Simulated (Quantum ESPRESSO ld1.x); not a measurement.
Species: At+. Configuration: [Hg] 6p4 (the NIST ground configuration). All-electron calculation, Dirac Kohn-Sham, revPBE, spin-unpolarised, spherical densities, point nucleus; open shells are shared between the two j in proportion to 2j + 1. Program: ld1.x of Quantum ESPRESSO 7.5.

Spin-orbit splittings of the eigenvalues, e(l+1/2) - e(l-1/2), with zeta = 2 splitting/(2l+1) and mean radii in bohr:

2p: occ. 6; splitting (eV) 2601; zeta (eV) 1734; <r> j=l-1/2 0.05196; <r> j=l+1/2 0.06126
3p: occ. 6; splitting (eV) 586.3; zeta (eV) 390.9; <r> j=l-1/2 0.1559; <r> j=l+1/2 0.1728
3d: occ. 10; splitting (eV) 123.2; zeta (eV) 49.30; <r> j=l-1/2 0.1498; <r> j=l+1/2 0.1549
4p: occ. 6; splitting (eV) 146.4; zeta (eV) 97.60; <r> j=l-1/2 0.3632; <r> j=l+1/2 0.3983
4d: occ. 10; splitting (eV) 27.29; zeta (eV) 10.92; <r> j=l-1/2 0.4000; <r> j=l+1/2 0.4110
4f: occ. 14; splitting (eV) 6.493; zeta (eV) 1.855; <r> j=l-1/2 0.4149; <r> j=l+1/2 0.4208
5p: occ. 6; splitting (eV) 29.78; zeta (eV) 19.86; <r> j=l-1/2 0.8350; <r> j=l+1/2 0.9205
5d: occ. 10; splitting (eV) 3.920; zeta (eV) 1.568; <r> j=l-1/2 1.101; <r> j=l+1/2 1.138
6p: occ. 4; splitting (eV) 3.357; zeta (eV) 2.238; <r> j=l-1/2 2.270; <r> j=l+1/2 2.565

The calculation behind this took 1.5 s (wall time) on one thread of Intel Xeon at 2.6 GHz. The host was shared with other jobs.
